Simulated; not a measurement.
The gradient vanishes at this geometry of [TiCl4]+ (point group D2d).

```xyz
5

Ti    -0.0001    -0.0002     0.0005
Cl     1.6849    -0.5654    -1.2553
Cl     0.5580     0.5143     2.0398
Cl    -0.9078     1.7665    -0.8888
Cl    -1.3350    -1.7154     0.1039
```
Charge +1, spin multiplicity 2.

Is this stationary point a minimum or a saddle point for r2SCAN/def2-TZVP, unrestricted? Give the evidence from the Hessian.

Minimum. Vibrational wavenumbers (cm⁻¹): 62, 63, 80, 91, 106, 342, 342, 378, 388. No other multiplicity that converged ends lower. At this point <S²> = 0.76.
